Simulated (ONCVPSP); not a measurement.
# PBE ONCV dataset for strontium (Sr), scalar-relativistic all-electron reference.

Input for ONCVPSP 4.0.1:

```
# ATOM AND REFERENCE CONFIGURATION
# atsym  z   nc   nv     iexc    psfile
  Sr 38.00    6    4        4      upf
#
#   n    l    f
    1    0    2.00
    2    0    2.00
    2    1    6.00
    3    0    2.00
    3    1    6.00
    3    2   10.00
    4    0    2.00
    4    1    6.00
    5    0    1.75
    5    1    0.25
#
# PSEUDOPOTENTIAL AND OPTIMIZATION
# lmax
    2
#
#   l,   rc,      ep,       ncon, nbas, qcut
    0    2.60    0.00    4    7    4.30
    1    3.15    0.00    4    7    3.40
    2    2.75    0.35    4    8    3.10
#
# LOCAL POTENTIAL
# lloc, lpopt,  rc(5),   dvloc0
    4    2    1.70    2.00
#
# VANDERBILT-KLEINMAN-BYLANDER PROJECTORs
# l, nproj, debl
    0    2    1.40
    1    2    2.70
    2    2    1.20
#
# MODEL CORE CHARGE
# icmod, fcfact, rcfact
    3    2.50    1.65
#
# LOG DERIVATIVE ANALYSIS
# epsh1, epsh2, depsh
   -3.00    5.00    0.02
#
# OUTPUT GRID
# rlmax, drl
    6.00    0.01
#
# TEST CONFIGURATIONS
# ncnf
    4
# nvcnf
#   n    l    f
    4
    4    0    2.00
    4    1    6.00
    5    0    2.00
    5    1    0.00
#
    4
    4    0    2.00
    4    1    6.00
    5    0    1.00
    5    1    0.00
#
    4
    4    0    2.00
    4    1    6.00
    5    0    0.00
    5    1    0.00
#
    4
    4    0    2.00
    4    1    6.00
    5    0    1.00
    5    1    1.00
#
```

Command:

```bash
oncvpsp.x < Sr.dat > Sr.out
```

The program printed (shortened: citation, most of the input echo, consistency checks and plot data are left out):

```
ONCVPSP  (Optimized Norm-Conservinng Vanderbilt PSeudopotential)
scalar-relativistic version 4.0.1

#   n    l    f        energy (Ha)
    1    0    2.00    -5.8570212E+02
    2    0    2.00    -7.9318888E+01
    2    1    6.00    -7.0479326E+01
    3    0    2.00    -1.2278999E+01
    3    1    6.00    -9.4262886E+00
    3    2   10.00    -4.7172866E+00
    4    0    2.00    -1.5156418E+00
    4    1    6.00    -8.5103897E-01
    5    0    1.75    -1.3605158E-01
    5    1    0.25    -5.2618482E-02

Reference configufation results
  iterations    21
  all-electron total energy (Ha)   -3.17947213D+03

Begin loop to  construct optimized pseudo wave functions
and semi-local pseudopoentials for all angular momenta

Calculating optimized projector #   1

 for l=   0

    Fraction of norm inside rc  0.983405
    Optimizing pswf for qcut=   4.30 a_B^-1,  ecut=   9.26 Ha
    Residual kinetic energy error=  2.26D-06 Ha

    Energy error per electron        Cutoff
         Ha          eV             Ha
         0.01000     0.27211        2.81
         0.00100     0.02721        3.77
         0.00010     0.00272        5.29
         0.00001     0.00027        8.10

Calculating optimized projector #   2

 for l=   0

    Fraction of norm inside rc  0.104198
    Optimizing pswf for qcut=   4.30 a_B^-1,  ecut=   9.26 Ha
    Residual kinetic energy error=  1.32D-05 Ha

    Energy error per electron        Cutoff
         Ha          eV             Ha
         0.01000     0.27211        2.15
         0.00100     0.02721        3.47
         0.00010     0.00272        7.24
         0.00001     0.00027        9.82

Calculating optimized projector #   1

 for l=   1

    Fraction of norm inside rc  0.983606
    Optimizing pswf for qcut=   3.39 a_B^-1,  ecut=   5.76 Ha
    Residual kinetic energy error=  5.02D-04 Ha

    Energy error per electron        Cutoff
         Ha          eV             Ha
         0.01000     0.27211        4.28
         0.00100     0.02721        5.52
         0.00010     0.00272       12.58
         0.00001     0.00027       16.17

Calculating optimized projector #   2

 for l=   1

    Fraction of norm inside rc  0.070970
    Optimizing pswf for qcut=   3.39 a_B^-1,  ecut=   5.76 Ha
    Residual kinetic energy error=  1.73D-04 Ha

    Energy error per electron        Cutoff
         Ha          eV             Ha
         0.01000     0.27211        3.15
         0.00100     0.02721        4.76
         0.00010     0.00272        6.08
         0.00001     0.00027       13.76

WARNING wellstate: moderately localized bound state found for n= 4 l=  2
WARNING scattering state with energy  0.05000000
WARNING will be used for the first projector

   Wellstate for l =  2  n =  5
     eigenvalue =   0.0500
     asymptotic potential =   0.5500
     half-point radius = 22.9079

   Wellstate for l =  2  n =  6
     eigenvalue =   1.2500
     asymptotic potential =   1.7500
     half-point radius =  5.3138

Calculating optimized projector #   1

 for l=   2

    Fraction of norm inside rc  0.101252
    Optimizing pswf for qcut=   3.10 a_B^-1,  ecut=   4.82 Ha
    Residual kinetic energy error=  2.65D-03 Ha

    Energy error per electron        Cutoff
         Ha          eV             Ha
         0.01000     0.27211        3.61
         0.00100     0.02721        6.41
         0.00010     0.00272       27.84
         0.00001     0.00027       33.00

Calculating optimized projector #   2

 for l=   2

    Fraction of norm inside rc  0.193344
    Optimizing pswf for qcut=   3.10 a_B^-1,  ecut=   4.82 Ha
    Residual kinetic energy error=  6.28D-02 Ha

    Energy error per electron        Cutoff
         Ha          eV             Ha
         0.01000     0.27211        6.74
         0.00100     0.02721       14.15
         0.00010     0.00272       33.56
         0.00001     0.00027       39.15

Construct Vanderbilt / Kleinmman-Bylander projectors

B matrix Hermiticity error, ll=   0
   1   2    7.4567E-05

  Orthonormal projector coefficients -8.0777E-01  6.7316E-01

B matrix Hermiticity error, ll=   1
   1   2    2.5875E-05

  Orthonormal projector coefficients -9.2625E-01 -3.1766E-01

B matrix Hermiticity error, ll=   2
   1   2    2.2350E-05

  Orthonormal projector coefficients -1.9743E+00 -9.2869E-01

Model core correction analysis
  based on d2Exc/dn_idn_j

d2excae - all-electron derivatives

   -3.288228D-02   -2.874840D-02   -1.996370D-03   -9.888458D-04
   -2.874848D-02   -2.785067D-02   -2.982426D-03   -1.027917D-03
   -1.995690D-03   -2.981277D-03   -2.745936D-02   -2.183445D-02
   -9.887921D-04   -1.027571D-03   -2.181890D-02   -2.735060D-02

d2excps - pseudofunction derivatives with no core correction

   -4.665842D-02   -2.895217D-02   -3.286013D-03   -1.263626D-03
   -2.895328D-02   -2.909728D-02   -3.131362D-03   -1.116425D-03
   -3.286484D-03   -3.130386D-03   -2.711007D-02   -2.171101D-02
   -1.263676D-03   -1.116097D-03   -2.169547D-02   -2.731708D-02

rms 2nd derivative error    3.492078E-03

rmatch, rhocmatch    0.9493    4.4179

Teter function model core charge with specified parameters

d2excps - pseudofunction derivatives with core correction

   -3.110716D-02   -2.303425D-02   -2.195276D-03   -9.079995D-04
   -2.303395D-02   -2.599877D-02   -2.775801D-03   -9.375479D-04
   -2.194782D-03   -2.774808D-03   -2.701769D-02   -2.168707D-02
   -9.079339D-04   -9.372046D-04   -2.167153D-02   -2.730578D-02

rms 2nd derivative error    2.126064E-03

Pseudoatom total energy  -30.707074

Diagnostic tests using Vanderbilt-Kleinman-Bylander pseudopotentials
  1 or more projectors used as specified by nproj input data

   l    rcore       rmatch      e in        delta e   norm test  slope test

   0   2.6089701   2.6881840  -1.5156418   0.0000006   1.0001121   1.0001015
   0   2.6089701   2.6881840  -0.1360516   0.0000004   1.0000099   1.0000075

   1   3.1593990   3.2553252  -0.8510390  -0.0000000   1.0000840   1.0000793
   1   3.1593990   3.2553252  -0.0526185   0.0000003   1.0000078   1.0000067

   2   2.7532834   2.8368791   0.0500000   0.0000001   1.0000470   1.0000470
   2   2.7532834   2.8368791   1.2500000   0.0000114   1.0000950   1.0000950

 Testing for bound ghosts
   n   l    E NL Schr. Eq   E Basis Diag.   E Cutoff

   1   0       -1.515641       -1.515625     28.10
   2   0       -0.136051       -0.123567     28.10

   2   1       -0.851039       -0.850995     22.56
   3   1       -0.052618       -0.038370     22.56

   3   2       -0.055601       -0.050161     45.55

 Testing for highly-localized positive-energy ghosts
       l    <radius>/rc     E Basis Diag.   E Cutoff

Test configuration 0

   n   l     f        eae           eps        diff
   1   0  2.0000 -585.70211522
   2   0  2.0000  -79.31888778
   2   1  6.0000  -70.47932598
   3   0  2.0000  -12.27899871
   3   1  6.0000   -9.42628858
   3   2 10.0000   -4.71728661
   4   0  2.0000   -1.51564175   -1.51564118    5.72D-07
   4   1  6.0000   -0.85103897   -0.85103902   -4.79D-08
   5   0  1.7500   -0.13605158   -0.13605122    3.64D-07
   5   1  0.2500   -0.05261848   -0.05261819    2.93D-07

    Total energies and differences
      AE_ref= -3.17947213D+03  AE_tst= -3.17947213D+03  dif=  0.00D+00
      PS_ref= -3.07070743D+01  PS_tst= -3.07070743D+01  dif=  1.78D-13
      PSP excitation error= -1.78D-13

Test configuration 1

   n   l     f        eae           eps        diff
   1   0  2.0000 -585.68928267
   2   0  2.0000  -79.30605834
   2   1  6.0000  -70.46650741
   3   0  2.0000  -12.26617313
   3   1  6.0000   -9.41346860
   3   2 10.0000   -4.70447241
   4   0  2.0000   -1.50306254   -1.50290334    1.59D-04
   4   1  6.0000   -0.83869822   -0.83874697   -4.88D-05
   5   0  2.0000   -0.12958662   -0.12955824    2.84D-05

    Total energies and differences
      AE_ref= -3.17947213D+03  AE_tst= -3.17949285D+03  dif= -2.07D-02
      PS_ref= -3.07070743D+01  PS_tst= -3.07277920D+01  dif= -2.07D-02
      PSP excitation error= -4.44D-06

Test configuration 2

   n   l     f        eae           eps        diff
   1   0  2.0000 -585.92572356
   2   0  2.0000  -79.54203432
   2   1  6.0000  -70.70250960
   3   0  2.0000  -12.50169746
   3   1  6.0000   -9.64896397
   3   2 10.0000   -4.93992021
   4   0  2.0000   -1.73573789   -1.73639786   -6.60D-04
   4   1  6.0000   -1.06992142   -1.06977367    1.48D-04
   5   0  1.0000   -0.30679261   -0.30707235   -2.80D-04

    Total energies and differences
      AE_ref= -3.17947213D+03  AE_tst= -3.17927657D+03  dif=  1.96D-01
      PS_ref= -3.07070743D+01  PS_tst= -3.05114260D+01  dif=  1.96D-01
      PSP excitation error= -8.92D-05

Test configuration 3

   n   l     f        eae           eps        diff
   1   0  2.0000 -586.20863026
   2   0  2.0000  -79.82407011
   2   1  6.0000  -70.98458850
   3   0  2.0000  -12.78288192
   3   1  6.0000   -9.93009147
   3   2 10.0000   -5.22095918
   4   0  2.0000   -2.01109303   -2.01422080   -3.13D-03
   4   1  6.0000   -1.34197043   -1.34218854   -2.18D-04

    Total energies and differences
      AE_ref= -3.17947213D+03  AE_tst= -3.17887211D+03  dif=  6.00D-01
      PS_ref= -3.07070743D+01  PS_tst= -3.01060587D+01  dif=  6.01D-01
      PSP excitation error= -9.91D-04

Test configuration 4

   n   l     f        eae           eps        diff
   1   0  2.0000 -585.73898845
   2   0  2.0000  -79.35576002
   2   1  6.0000  -70.51616158
   3   0  2.0000  -12.31586684
   3   1  6.0000   -9.46313869
   3   2 10.0000   -4.75411860
   4   0  2.0000   -1.55170364   -1.55227704   -5.73D-04
   4   1  6.0000   -0.88632070   -0.88621503    1.06D-04
   5   0  1.0000   -0.15363416   -0.15378475   -1.51D-04
   5   1  1.0000   -0.06708631   -0.06707707    9.24D-06

    Total energies and differences
      AE_ref= -3.17947213D+03  AE_tst= -3.17940836D+03  dif=  6.38D-02
      PS_ref= -3.07070743D+01  PS_tst= -3.06432421D+01  dif=  6.38D-02
      PSP excitation error= -5.83D-05
```

The run took about 3.3 s on one core of a shared server CPU.
